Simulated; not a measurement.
`O[SiH](F)[SiH2][SiH3]` + `O[SiH]` → `[SiH]O[SiH3]` + `O[SiH](F)[SiH3]` at 500 K and 1 bar (cleavage of the Si–Si bond).

Calculated with an electronic-structure code (gas phase, PBE0-D4/def2-TZVP geometries, no zero-point term in ΔE). CCSD(T)/CBS is the MP2 limit (def2-TZVPP, def2-QZVPP) plus CCSD(T) − MP2 in def2-TZVPP, frozen cores. This one scheme is used for every species. One conformer a species, not always the lowest.

```json
{"species": "`O[SiH](F)[SiH2][SiH3]`", "CCSD(T)/CBS energy (Eh)": "-1046.52114", "H − E (kJ/mol)": "240.0", "S (J/(mol·K))": "489.4"}
{"species": "`O[SiH]`", "CCSD(T)/CBS energy (Eh)": "-365.43832", "H − E (kJ/mol)": "75.8", "S (J/(mol·K))": "267.5"}
{"species": "`[SiH]O[SiH3]`", "CCSD(T)/CBS energy (Eh)": "-655.75389", "H − E (kJ/mol)": "130.1", "S (J/(mol·K))": "352.5"}
{"species": "`O[SiH](F)[SiH3]`", "CCSD(T)/CBS energy (Eh)": "-756.23815", "H − E (kJ/mol)": "178.6", "S (J/(mol·K))": "403.0"}
```

H − E and S are ideal-gas, rigid-rotor, harmonic terms from PBE0-D4/def2-TZVP, for one conformer and one mirror image of each species. 1 Eh = 2625.50 kJ/mol, R = 8.31446 J/(mol·K).

Q: By hand: ΔE, ΔH, ΔS and ΔG.

A: ΔE = (-655.75389) + (-756.23815) − (-1046.52114) − (-365.43832) = -0.03258 Eh = -85.5 kJ/mol. Δ(H − E) = 130.1 + 178.6 − 240.0 − 75.8 = -7.1, so ΔH = -92.6 kJ/mol. ΔS = 352.5 + 403.0 − 489.4 − 267.5 = -1.4 J/(mol·K). ΔG = -92.6 − 500 × (-1.4)/1000 = -91.9 kJ/mol.

Q: By hand: the equilibrium constant, and the temperature at which ΔG would vanish if ΔH and ΔS stayed fixed.

A: log₁₀ K = −ΔG/(RT ln 10) = 9.6. ΔG = 0 at ΔH/ΔS = 66143 K, far beyond where these terms or the molecules hold.

The number of gas molecules stays the same, so ΔS is small and ΔH decides. A doubt of 5 kJ/mol in ΔE shifts log₁₀ K by 0.5 here. Other conformers and mirror images would add mixing entropy, several J/(mol·K) or more a flexible species. Modes under 60 cm⁻¹, often nearly free rotors, make the harmonic entropy too high. These are equilibria of isolated gas molecules and say nothing of rates. Largest T1 diagnostic: 0.016 (customary marks: 0.02 for closed shells, 0.045 for open ones).

Wall-clock times of runs on species here (4 to 12 atoms): PBE0-D4/def2-TZVPP single point (4 runs), 0.3 to 4.4 s each on 2 to 4 threads; CCSD(T)/def2-QZVPP single point, 8.5 s on 4 threads; MP2/def2-QZVPP single point (3 runs), 12 to 41 s each on 2 to 4 threads; PBE0-D4/def2-TZVP relaxation (4 runs), 2.1 s to 7.6 min each on 2 to 4 threads; CCSD(T)/def2-TZVPP single point (4 runs), 1 s to 2.3 min each on 2 to 4 threads; PBE0-D4/def2-TZVP vibrational analysis (4 runs), 6 s to 5 min each on 2 to 4 threads. They ran on Arm Neoverse V2 or Intel Xeon Platinum 8375C (where recorded). Some hosts were shared with other jobs. The program was a development build.
